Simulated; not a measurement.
The numbers below are computed, except where a source is named.
Question: Coulomb parameter of the 6d shell of the lawrencium ion Lr+ in the model configuration [Rn] 5f14 6d0.5 7s1.5, as a second difference U = [E(n + 0.25) + E(n - 0.25) - 2 E(n)] / (0.25)^2 with all orbitals relaxed. "Bare": the charge of the atom changes with n. "Screened": the 7s shell takes up the change at fixed total charge, which measures U(6d,6d) + U(7s,7s) - 2 U(6d,7s). Code: a radial shooting solver on a logarithmic mesh with Libxc functionals. Model: scalar-relativistic Kohn-Sham, PBE, spin-unpolarised, spherical densities, finite nucleus; Fermi nuclear charge, rms radius 5.95 fm (estimated from 0.836 A^(1/3) + 0.57 fm). Estimate both.

Answer: U(bare) = 7.545 eV, U(screened by 7s) = 0.172 eV, against the Slater integral F0(6d,6d) = 9.160 eV with frozen orbitals.

Cost: 5 timed runs behind this needed 0.19 s of wall time each, on one thread (processor not recorded).
